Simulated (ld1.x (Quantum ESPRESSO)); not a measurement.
# PBE PAW dataset for Fr (Z = 87), scalar-relativistic all-electron reference.

Fr (Z = 87), PAW, made with ld1.x (Quantum ESPRESSO) 7.5 (PBE, scalar-relativistic). Core [Xe] 4f14 5d10, reference 6s2 6p6 6d0.5 7s0.5 7p0. Waves: 6s (bound): rcut 2.25, rcutus 3.00 bohr; 7s (bound): rcut 2.25, rcutus 3.00 bohr; 6p (bound): rcut 3.60, rcutus 3.85 bohr; 7p (bound, empty): rcut 3.60, rcutus 3.85 bohr; 6d (bound): rcut 4.05, rcutus 4.85 bohr; 6d channel at 0.3 Ry: rcut 4.05, rcutus 4.85 bohr. Local part: all-electron potential smoothed inside 3.15 bohr (lloc = -1). Core correction: Bessel-smoothed model core, default radius (core density twice the valence density). Augmentation charge: BESSEL, radius 1.85 bohr.

Q: What does a ghost test show?

A: Ghost state, extra bound levels that the all-electron valence spectrum of the same l lacks: d at -7.0 eV (p not tested). A true bound ghost makes a file unfit for plane-wave use.

Q: Is the overlap operator S = 1 + Σ q|β⟩⟨β| positive definite (Bessel basis up to 400 Ry)?

A: No: its lowest eigenvalue is -0.498, in the p channel, so the generalised eigenproblem breaks down once the basis is large enough.

Its largest configuration-test error is +3.3 meV (6s2 6p6 6d0 7s0 7p1). Test run stopped at test 6 of 7 (negative rho).

Its overlap operator is not positive definite in a basis up to 400 Ry (lowest eigenvalue p -0.50), so the file is unfit for use: the generalised eigenproblem breaks down once the basis is large enough, and its test numbers describe a broken file.

Run time: the run behind this took 3 s (wall time) on one thread (processor not recorded).
